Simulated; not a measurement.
Question: These are the eigenvalues of the occupied orbitals of an atom or ion with whole-number occupations (Ry). Calculated with a radial shooting solver on a logarithmic mesh with Libxc functionals: scalar-relativistic Kohn-Sham, PBE, spin-polarised, spherical densities, point nucleus.

orbital  eigenvalue
1s up     -9580.144
1s down   -9580.139
2s up     -2084.789
2s down   -2084.406
2p up     -1770.875
2p down   -1770.540
3s up     -760.9369
3s down   -760.4490
3p up     -672.9917
3p down   -672.5234
3d up     -605.7657
3d down   -605.1835

Which element is it, and in what charge state? The configuration may be excited. Open shells, if any, are filled with parallel spins first.

Answer: Z = 95, americium, charge +68: Am68+ in [Ar] 3d9. The list shows which subshells hold electrons but not how many an open one holds; the 1s level, -4790.1 hartree, gives Z - s = 97.9 by -(Z - s)^2/2, which with screening and relativity narrows Z to a few neighbours, and the depths of the outer levels then fix element, charge and occupations together.

The run behind this took 0.23 s of wall time on one thread (processor not recorded).
